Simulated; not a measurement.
Complexes of Fe with 6 d electrons: PBE-D4/def2-TZVP single points on relaxed structures, gas phase. Core potentials for I, no spin–orbit coupling. HOMO and LUMO are taken over both spins. Binding counts from free atoms in the multiplicity of their measured ground term, without zero-point energy. Singlets are spin-restricted. Names give formal oxidation states. A dash marks a value that wasn't run or was left out as unsound. The structures are stationary points that may keep the symmetry of their start. Remarks come from the PBE and PBE0 runs and from stability tests at other levels; not every state was tested. HOMO above LUMO (over both spins in singlets and doublets, within one spin in higher multiplets; at PBE or PBE0), or a gap under 0.15 eV within one spin, warns that the state may not be the lowest or that an electron is smeared out.

| species | atoms | state | geometry | HOMO (eV) | LUMO (eV) | gap (eV) | binding per atom (eV) | lowest of the spins relaxed | point group (within 0.1 Å) | remarks |
| --- | --- | --- | --- | --- | --- | --- | --- | --- | --- | --- |
| FeCpCl(CO)(phosphinine) (C11H10ClFeOP) | 25 | singlet | PBE-D4/def2-SVP | -4.81 | -2.72 | 2.09 | 5.02 | – | – | restricted SCF unstable in HF |
| FeI2 | 3 | quintet | PBE0-D4/def2-TZVP | -5.47 | -5.09 | 0.37 | 2.21 | – | D∞h | HOMO above LUMO (singlet), restricted SCF unstable at other levels (singlet), restricted SCF unstable (singlet), spin-contaminated (⟨S²⟩ up to 3.01) (triplet) |
| cis-Fe(H2O)2(hfac)2 (C10H6F12FeO6) | 35 | quintet | PBE-D4/def2-SVP | -5.03 | -4.09 | 0.94 | 4.84 | tie, of singlet/triplet/quintet | – | restricted SCF unstable in HF (singlet), spin-contaminated (⟨S²⟩ up to 2.13) (triplet) |

Task: Estimate the rows for [FeCp(C6H5CCH)]+ (C13H11Fe⁺) (singlet, r2SCAN-D4/def2-SVP geometry).

Result: 
| species | atoms | state | geometry | HOMO (eV) | LUMO (eV) | gap (eV) | binding per atom (eV) | lowest of the spins relaxed | point group (within 0.1 Å) | remarks |
| --- | --- | --- | --- | --- | --- | --- | --- | --- | --- | --- |
| [FeCp(C6H5CCH)]+ (C13H11Fe⁺) | 25 | singlet | r2SCAN-D4/def2-SVP | -9.71 | -6.77 | 2.94 | – | singlet, of singlet/triplet | – | restricted SCF unstable in HF |

The gap (eV) runs from 0.37 (FeI2) to 2.94 ([FeCp(C6H5CCH)]+).

Run times: 18 of the runs behind this (inputs of 3 to 35 atoms) took 8.5 s to 3 min of wall time each (median 20 s), on 2 to 6 threads of various AMD EPYC and Intel Xeon processors, plus one NVIDIA H100 GPU for 12 of the runs. For example: PBE0-D4/def2-TZVP single point (3 runs, 3 to 35 atoms), 13 to 24 s each on 2 threads, plus one NVIDIA H100 GPU for 2 of the runs; PBE-D4/def2-SVP relaxation (2 runs, 25 to 35 atoms), 97 s to 3 min each on 2 to 6 threads, plus one NVIDIA H100 GPU for one of the runs. This isn't a like-for-like benchmark. The hosts and some GPUs were shared, so the times are rough. The program was a development build.
